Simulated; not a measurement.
The numbers below are computed, except where a source is named.
Fr20+, configuration [Kr] 4d10 4f14 5s2 5p5. Level of theory: scalar-relativistic Kohn-Sham, SCAN, spin-polarised, spherical densities, finite nucleus; open shells are filled with parallel spins first (spin-orbit coupling, left out, can overturn this in heavy ions); meta-GGA in the generalised Kohn-Sham scheme; Fermi nuclear charge, rms radius 5.6951 fm (a radial shooting solver on a logarithmic mesh with Libxc functionals).

Radial electron density D(r) = 4 pi r^2 rho(r):

| r (bohr) | D(r) (e/bohr) | spin D(r) |
|---|---|---|
| 0.0022 | 45.40 | -0.00000194 |
| 0.002521 | 52.94 | 0.000100 |
| 0.002888 | 61.22 | 0.000275 |
| 0.003309 | 70.13 | 0.000565 |
| 0.003761 | 78.91 | 0.000995 |
| 0.004309 | 88.41 | 0.00170 |
| 0.004936 | 97.70 | 0.00279 |
| 0.005656 | 106.3 | 0.00444 |
| 0.006428 | 113.3 | 0.00671 |
| 0.007364 | 119.1 | 0.0102 |
| 0.008437 | 122.6 | 0.0152 |
| 0.009666 | 123.7 | 0.0223 |
| 0.01099 | 122.4 | 0.0313 |
| 0.01259 | 119.0 | 0.0439 |
| 0.01442 | 114.6 | 0.0603 |
| 0.01652 | 110.7 | 0.0801 |
| 0.01878 | 109.1 | 0.102 |
| 0.02151 | 111.2 | 0.126 |
| 0.02465 | 118.2 | 0.148 |
| 0.02824 | 129.9 | 0.164 |
| 0.03209 | 143.5 | 0.167 |
| 0.03677 | 157.3 | 0.154 |
| 0.04212 | 166.3 | 0.121 |
| 0.04826 | 167.1 | 0.0725 |
| 0.05485 | 159.8 | 0.0269 |
| 0.06284 | 146.9 | 0.000485 |
| 0.072 | 135.0 | 0.0205 |
| 0.08249 | 130.9 | 0.0965 |
| 0.09375 | 136.7 | 0.202 |
| 0.1074 | 149.3 | 0.301 |
| 0.1231 | 158.8 | 0.317 |
| 0.141 | 155.5 | 0.220 |
| 0.1602 | 138.7 | 0.0753 |
| 0.1836 | 114.3 | -0.00824 |
| 0.2103 | 96.72 | 0.0949 |
| 0.241 | 94.08 | 0.371 |
| 0.2739 | 102.0 | 0.618 |
| 0.3138 | 109.3 | 0.633 |
| 0.3595 | 104.5 | 0.342 |
| 0.4118 | 86.27 | 0.0160 |
| 0.4681 | 64.17 | 0.0385 |
| 0.5363 | 44.21 | 0.579 |
| 0.6144 | 31.14 | 1.35 |
| 0.7039 | 22.82 | 1.88 |
| 0.8 | 16.51 | 1.91 |
| 0.9166 | 10.23 | 1.42 |
| 1.05 | 5.118 | 0.779 |
| 1.203 | 1.965 | 0.314 |
| 1.367 | 0.6048 | 0.0991 |
| 1.567 | 0.1242 | 0.0206 |
| 1.795 | 0.01742 | 0.00290 |
| 2.056 | 0.001589 | 0.000263 |
| 2.337 | 0.0001070 | 0.0000174 |

D(r) has 4 maxima, at r = 0.00951, 0.0456, 0.128, 0.321 bohr, and minima at 0.0189, 0.0812, 0.230 bohr, inside which lie 1.87, 10.89, 30.18 electrons.

Cost: the run behind this took 0.26 s (wall time) on one thread (processor not recorded).
